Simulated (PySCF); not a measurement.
A series of substituents X on one scaffold: cyclopropyl-X. Isolated molecules, 0 K electronic values unless said otherwise. One relaxed conformer stands for each flexible species; it need not be the lowest. Strings in code marks are SMILES.

A: X = methylthio (`C1CC1SC` (C–S–C–C torsion 76°))
B: X = thioformyl (`C1CC1C=S` (S–C–C–C torsion 147°))
C: X = amino (`NC1CC1`)
D: X = methoxy
E: X = vinyl (`C=CC1CC1` (C–C–C–C torsion 145°))
F: X = methylamino (`C1(CC1)NC` (C–N–C–C torsion 157°))

**Question.** Order them by HOMO–LUMO gap (lowest first) at the level PBE-D3(BJ)/def2-TZVP // B3LYP-D3(BJ)/def2-TZVP (PySCF 2.14.0).

**Answer.** B (2.23 eV), A (5.03 eV), E (5.17 eV), F (5.64 eV), C (5.92 eV), D (6.42 eV)
